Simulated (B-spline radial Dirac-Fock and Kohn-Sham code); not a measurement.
**The K-LL Auger spectrum of Es⁵⁰⁺**

System: the Es⁵⁰⁺ ion in the configuration [Kr] 4d10 4f3.

Level of theory: Dirac-Fock (average of configuration) total-energy differences with a finite nucleus, the Breit interaction including its frequency dependence, and self-energy and vacuum-polarisation corrections; a radial finite-basis atomic code. The two-hole levels come from diagonalising the Coulomb interaction among the jj configurations; intensities are independent-particle Coulomb rates. Kinetic energies are from the vacuum level. Correlation energy is missing from these numbers. Open outer shells are spectators and are not coupled to the holes. The rates lack the Breit term, which in heavy atoms raises K-L1L1 and K-L1L2. Labels follow the leading weight; the literature often keeps the label of the LS limit.

```
kinetic energy (eV)  J  leading jj holes (weight)  leading LS term (weight)
            81972.0  0                L1L1 (1.00)                ¹S0 (1.00)
            82897.5  1                L1L2 (1.00)                ³P1 (0.65)
            82956.9  0                L1L2 (1.00)                ³P0 (1.00)
            83705.4  0                L2L2 (1.00)                ³P0 (0.66)
            88373.1  1                L1L3 (1.00)                ¹P1 (0.65)
            88494.5  2                L1L3 (1.00)                ³P2 (1.00)
            89291.6  2                L2L3 (1.00)                ¹D2 (0.67)
            89325.9  1                L2L3 (1.00)                ³P1 (1.00)
            94762.6  0                L3L3 (1.00)                ¹S0 (0.66)
            94834.5  2                L3L3 (1.00)                ³P2 (0.67)
```

The intensity is shared as follows: 89291.6 eV 27.8 %, 82897.5 eV 26.1 %, 81972.0 eV 17.7 %, 88373.1 eV 9.7 %, 94834.5 eV 7.2 %, 82956.9 eV 5.2 %, 88494.5 eV 3.2 %, 83705.4 eV 2.2 %, 94762.6 eV 0.7 %, 89325.9 eV 0.3 %.

The strongest line, by its leading LS label ¹D2, lies at 89291.6 eV. The mean weight of the leading component is 1.00 in jj and 0.80 in LS coupling, so jj labels describe these levels better.

Values without a named source are computed, but for edge energies of neutral atoms, which are taken from tables.
